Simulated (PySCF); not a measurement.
Compound: C7H5FO.
Bonds: O1–C2 (double), C2–C3, C3–C4 (double), C4–C5, C5–C6 (double), C6–C7, C7–F8, C7–C9 (double), C2–C9. Hydrogens: H10 on C3; H11 on C4; H12 on C5; H13 on C6; H14 on C9.

Method: PBE0/def2-SV(P) geometry optimisation, gas phase (PySCF 2.14.0); density fitting, grid level 1; the optimiser is geomeTRIC in internal coordinates, started from a GFN2-xTB structure.

Step 0: E = -12080.2477 eV
```
atom  x, y, z in Å  |  force x, y, z in eV/Å
O1     -1.6040    2.3822   -0.0131   -0.066   0.064  -0.008
C2     -0.9844    1.3284   -0.0084    0.035   0.152   0.024
C3     -1.7072    0.0697   -0.1991   -0.080   0.172  -0.004
C4     -1.2882   -1.2133   -0.2403    0.085  -0.037   0.015
C5      0.0232   -1.7484   -0.1020    0.040   0.111   0.012
C6      1.1801   -1.0779    0.1061   -0.012   0.036   0.001
C7      1.3458    0.3280    0.2322    0.951   0.331   0.154
F8      2.6381    0.6791    0.4330   -0.574  -0.231  -0.096
C9      0.4610    1.3448    0.1875   -0.262  -0.038  -0.039
H10    -2.7690    0.2486   -0.3277   -0.421   0.080  -0.054
H11    -2.0562   -1.9614   -0.4012   -0.361  -0.259  -0.066
H12     0.0893   -2.8261   -0.1733    0.095  -0.473  -0.022
H13     2.1007   -1.6403    0.1909    0.383  -0.246   0.031
H14     0.8616    2.3438    0.3154    0.187   0.339   0.051
```

Step 1: E = -12080.2812 eV
```
atom  x, y, z in Å  |  force x, y, z in eV/Å
O1     -1.6056    2.3886   -0.0172    0.009  -0.005   0.001
C2     -0.9872    1.3336   -0.0088   -0.051   0.022  -0.010
C3     -1.7237    0.0719   -0.2019   -0.016   0.018   0.002
C4     -1.2969   -1.2171   -0.2395   -0.071  -0.036  -0.014
C5      0.0269   -1.7505   -0.1009    0.015  -0.083  -0.004
C6      1.1900   -1.0789    0.1060    0.073   0.001   0.011
C7      1.3649    0.3369    0.2360   -0.179  -0.078  -0.034
F8      2.6381    0.6739    0.4320    0.138   0.057   0.026
C9      0.4629    1.3495    0.1909    0.094   0.060   0.019
H10    -2.7965    0.2559   -0.3337    0.020   0.002   0.003
H11    -2.0770   -1.9716   -0.4013    0.025   0.022   0.006
H12     0.1045   -2.8418   -0.1723   -0.004   0.042   0.003
H13     2.1202   -1.6516    0.1884   -0.032   0.007  -0.004
H14     0.8703    2.3583    0.3222   -0.021  -0.029  -0.006
```

Task: Estimate the geometry and energy of step 2. (The exact step hangs on the optimiser's Hessian estimate; all steps are aligned on step 1, rigid shifts and turns removed.)

Result: E = -12080.2817 eV, largest force 0.080 eV/Å
```
atom  x, y, z in Å  |  force x, y, z in eV/Å
O1     -1.6055    2.3894   -0.0175    0.000  -0.019  -0.003
C2     -0.9872    1.3345   -0.0093    0.007   0.013   0.001
C3     -1.7222    0.0714   -0.2016   -0.028   0.001  -0.003
C4     -1.2985   -1.2192   -0.2398    0.015   0.018   0.003
C5      0.0266   -1.7527   -0.1015   -0.003  -0.003   0.000
C6      1.1896   -1.0795    0.1056    0.031   0.015   0.005
C7      1.3639    0.3366    0.2357   -0.077  -0.018  -0.008
F8      2.6388    0.6771    0.4341    0.041  -0.005   0.004
C9      0.4640    1.3512    0.1908    0.021  -0.003   0.001
H10    -2.7943    0.2563   -0.3327   -0.004   0.003   0.000
H11    -2.0785   -1.9725   -0.4009    0.001   0.004   0.001
H12     0.1049   -2.8427   -0.1727    0.000   0.001   0.001
H13     2.1188   -1.6522    0.1877   -0.002  -0.003  -0.001
H14     0.8705    2.3593    0.3220   -0.001  -0.003   0.000
```

The energy changes by -0.0005 eV. The first-order estimate −F·Δx gives -0.0010 eV and the mean of the old and new forces, exact on a quadratic surface, -0.0005 eV. The step makes an angle of 64° with the force vector and moves no atom by more than 0.004 Å.

The cost below is that of the whole optimisation. Time: 63 s wall; peak memory 0.61 GiB. Hardware: one thread, Arm Neoverse N1 (aarch64), no GPU, on a shared host.
